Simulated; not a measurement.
C₇H₇CoO₃⁺, that is Co(methallyl)(CO)3 with one electron fewer. Charge 1, multiplicity 2. Geometry PBE-D4/def2-SVP; atoms count from 1.

Cartesian coordinates in Å:
```
Co 0.234 0.682 -0.569
C -1.172 -0.920 -0.493
C -0.447 -0.802 0.725
C 0.605 -1.809 1.102
C -0.546 0.445 1.403
H -2.140 -0.407 -0.622
H -1.009 -1.795 -1.142
H 0.134 -2.547 1.790
H 0.983 -2.380 0.233
H 1.453 -1.357 1.653
H -1.481 1.028 1.372
H 0.115 0.654 2.260
C 1.553 1.805 0.003
O 2.369 2.523 0.364
C -0.952 1.985 -1.116
O -1.683 2.797 -1.459
C 0.817 0.198 -2.228
O 1.168 -0.100 -3.277
```

Estimate the Mulliken populations from the PBE0/def2-TZVP orbitals of the program.


```json
{"atom": "Co1", "charge (e)": "0.15", "spin (α − β)": "1.13", "d electrons": "7.76"}
{"atom": "C2", "charge (e)": "-0.21", "spin (α − β)": "-0.15", "d electrons": "–"}
{"atom": "C3", "charge (e)": "0.14", "spin (α − β)": "0.06", "d electrons": "–"}
{"atom": "C4", "charge (e)": "-0.47", "spin (α − β)": "0.00", "d electrons": "–"}
{"atom": "C5", "charge (e)": "-0.21", "spin (α − β)": "-0.15", "d electrons": "–"}
{"atom": "H6", "charge (e)": "0.19", "spin (α − β)": "0.01", "d electrons": "–"}
{"atom": "H7", "charge (e)": "0.20", "spin (α − β)": "0.00", "d electrons": "–"}
{"atom": "H8", "charge (e)": "0.20", "spin (α − β)": "0.02", "d electrons": "–"}
{"atom": "H9", "charge (e)": "0.16", "spin (α − β)": "0.00", "d electrons": "–"}
{"atom": "H10", "charge (e)": "0.16", "spin (α − β)": "0.00", "d electrons": "–"}
{"atom": "H11", "charge (e)": "0.19", "spin (α − β)": "0.01", "d electrons": "–"}
{"atom": "H12", "charge (e)": "0.20", "spin (α − β)": "0.00", "d electrons": "–"}
{"atom": "C13", "charge (e)": "0.07", "spin (α − β)": "0.00", "d electrons": "–"}
{"atom": "O14", "charge (e)": "0.03", "spin (α − β)": "0.00", "d electrons": "–"}
{"atom": "C15", "charge (e)": "0.04", "spin (α − β)": "0.07", "d electrons": "–"}
{"atom": "O16", "charge (e)": "0.03", "spin (α − β)": "-0.02", "d electrons": "–"}
{"atom": "C17", "charge (e)": "0.07", "spin (α − β)": "0.00", "d electrons": "–"}
{"atom": "O18", "charge (e)": "0.03", "spin (α − β)": "0.00", "d electrons": "–"}
```
Mulliken values depend strongly on the basis.

Where does the spin sit?

Summed by element: Co 1.13, C -0.16, H 0.04, O -0.02, of 1 unpaired in all. Largest on single atoms: Co1 1.13, C5 -0.15, C2 -0.15.

And the Mayer bond orders between heavy atoms (over 0.3)?

Co1–C2 0.57 (2.13 Å); Co1–C3 0.35 (2.08 Å); Co1–C5 0.57 (2.13 Å); Co1–C13 0.78 (1.82 Å); Co1–C15 0.77 (1.84 Å); Co1–C17 0.78 (1.82 Å); C2–C3 1.20 (1.42 Å); C3–C4 1.01 (1.50 Å); C3–C5 1.20 (1.42 Å); C13–O14 2.43 (1.15 Å); C15–O16 2.42 (1.14 Å); C17–O18 2.43 (1.15 Å).
